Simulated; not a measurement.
C3H10NSi, charge -1, singlet, geometry from GFN2-xTB (a state made from the parent by changing its charge) (a gas-phase anion, which may not be bound at this level); the program with MP2/6-31G*.

The program was given this input:
Input:
```yaml
crystal:
  periodic: [false, false, false]
  atoms:
    - {symbol: C, position_ang: [0.20000905, 1.36379360, -1.24399285]}
    - {symbol: Si, position_ang: [-0.16066030, 0.04883476, 0.14355533]}
    - {symbol: C, position_ang: [-0.41341765, -1.57246960, -0.84302981]}
    - {symbol: C, position_ang: [1.63251475, -0.14812354, 0.87164720]}
    - {symbol: N, position_ang: [-1.44931414, 0.24570930, 1.15638562]}
    - {symbol: H, position_ang: [-0.69576575, 1.53282157, -1.84011767]}
    - {symbol: H, position_ang: [1.00130770, 1.09022456, -1.93019099]}
    - {symbol: H, position_ang: [0.46832763, 2.32181289, -0.79776772]}
    - {symbol: H, position_ang: [-0.47208684, -2.42236765, -0.16907322]}
    - {symbol: H, position_ang: [0.39061130, -1.76539484, -1.55170445]}
    - {symbol: H, position_ang: [-1.34479682, -1.53587133, -1.40064650]}
    - {symbol: H, position_ang: [2.39661814, -0.39234712, 0.13389127]}
    - {symbol: H, position_ang: [1.94343759, 0.77145747, 1.36829830]}
    - {symbol: H, position_ang: [1.64481175, -0.93408283, 1.62559218]}
    - {symbol: H, position_ang: [-1.45265851, 1.07089290, 1.74949751]}
basis:
  gaussian:
    orbitals: 6-31G*
total_charge: -1
magnetization: {spin_polarized: false}
correlation: {method: mp2}
```

Problem. What does the program print? Leave out banner, timings and long lists.

Solution. 
```
Functional definition: HF
1047 factors; integrals over basis functions are off by at most 9.5e-4 eV
mean field evaluation 1: about -12588.8679 eV, gradient 3.9e1 eV
mean field evaluation 2: about -12588.9290 eV, gradient 4.0e1 eV
mean field evaluation 4: about -12592.8951 eV, gradient 4.7e0 eV
mean field evaluation 8: about -12592.9655 eV, gradient 2.8e-4 eV
mean field -12592.96547738 eV, -462.7829454752 hartree, gradient 8.8e-6 eV, S^2 0.000000; 0 other end points of the search recorded, 0 dependent functions left out
9 core orbitals not correlated
reference -12592.96547738 eV, -462.7829454752 hartree; 16, 16 occupied and 74, 74 virtual orbitals, 1047 factors
second order -17.75975966 eV of doubles, -0.00000000 eV of singles
Total energy: -12610.72523704 eV, -463.4356046047 hartree
```
